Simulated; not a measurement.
Calculated with an electronic-structure code (gas phase, PBE0-D4/def2-TZVP geometries, no zero-point term in ΔE). CCSD(T)/CBS adds triple-zeta CCSD(T) − MP2 to the extrapolated MP2 energy (def2 sets, frozen cores). This one scheme is used for every species. DFT in def2-TZVPP. B3LYP here is the variant with VWN-RPA as its local correlation; programs differ in this. One conformer a species, not always the lowest.

`F[SiH2]N[SiH3]` + `O[CH2][AlH][Cl]` → `[SiH3]O[CH2][AlH][Cl]` + `N[SiH2]F`  (ligand exchange at the Si–N bond)

Task: Is it downhill or uphill in electronic energy at CCSD(T)/CBS, and by how much? (Best estimate.)

Result: Computed: Downhill: ΔE = -44.6 kJ/mol.

Task: What do these levels give: PBE-D4, PBE0-D4, B3LYP-D4, ωB97X-V, r2SCAN, B3LYP, HF/def2-TZVPP, MP2/def2-TZVPP, MP2/def2-QZVPP, HF/CBS(def2), MP2/CBS(def2), CCSD/CBS(def2)? (Best estimate.)

Result: The calculation gave: PBE-D4 -43.7, PBE0-D4 -43.6, B3LYP-D4 -43.3, ωB97X-V -45.0, r2SCAN -48.3, B3LYP -40.8, HF/def2-TZVPP -38.7, MP2/def2-TZVPP -46.3, MP2/def2-QZVPP -46.0, HF/CBS(def2) -39.0, MP2/CBS(def2) -45.7, CCSD/CBS(def2) -43.1 kJ/mol.

Largest T1 diagnostic among the species: 0.011.

In def2-TZVPP, CCSD(T) changes the Hartree–Fock value by −6.5 kJ/mol (the triples alone add −1.5 kJ/mol) and MP2 changes it by −7.6 kJ/mol.

Wall-clock times of runs on species here: PBE0-D4/def2-TZVP vibrational analysis (3 runs), 43 to 94 s each. They ran on 2 threads of AMD EPYC 7R13 or Intel Xeon at 2.6 GHz (where recorded), plus one NVIDIA H100 GPU for one of the runs. Some shared hosts and GPUs; development build.
